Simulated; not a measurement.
## Reading a saddle point

A first-order saddle point of CH$_{6}$FNOSi, closed shell, PBE0-D4/def2-TZVP, with one imaginary mode of 828i cm⁻¹:

```xyz
11
angstrom
H 1.7864 1.0721 0.0053
N 1.2449 0.0083 -0.1563
C -0.0262 0.1628 0.0371
Si -1.3266 -1.2252 -0.0960
O -0.4770 1.3390 0.3477
H 0.3687 1.9712 0.3776
F 1.7319 2.2582 0.2684
H 1.5892 -0.9067 -0.3976
H -1.9769 -1.3746 1.2255
H -0.6057 -2.4650 -0.4771
H -2.3085 -0.8402 -1.1346
```

Computed with an electronic-structure code (basis: def2-TZVPP and def2-QZVPP); correlated methods freeze the cores. Extrapolation: Hartree–Fock as exp(−7.88 √X), correlation as X^−2.97.

Question: Which contacts change along the imaginary mode, and what lies on either side? (Judge from chemistry; the calculation decides.)

Answer: The calculation gives: The step is CH₅NOSi ([NH2][C]([O])[SiH3]) + HF → CH₅NOSi ([NH][C]([OH])[SiH3]) + HF, with the molecules in contact on both sides. Shortening one way: H1–F7, O5–H6; lengthening the same way: H1–N2, H6–F7.
```
 pair  one side (Å)  saddle (Å)  other side (Å)
H1–F7          2.07        1.22            0.99
O5–H6          1.56        1.06            0.99
H1–N2          1.01        1.20            1.54
H6–F7          0.97        1.40            1.80
```

Question: Which side is lower, and how far does the saddle lie above each? (To be estimated.)

Answer: Computed: The side with H1–N2, H6–F7 short is lower by 8.79 kcal/mol; the saddle lies 13.90 kcal/mol above it and 5.11 kcal/mol above the other (CCSD(T) at an estimated basis limit (MP2 extrapolated from triple and quadruple zeta, plus CCSD(T) − MP2 in triple zeta); electronic energies).

T1 diagnostic: at most 0.016.

Labels in which every atom is bracketed show which atoms are joined, not bond orders.

For scale, one of the runs: CCSD(T)/def2-TZVPP, 250 basis functions, launched by `dft run in.yaml --threads 8 --pin off --events-out ev --progress --plain --max-ram 19148MiB`. The run took 54 s on 8 CPU threads of an Intel Xeon Platinum 8259CL (shared host), with 5.6 GiB of host memory at its peak.
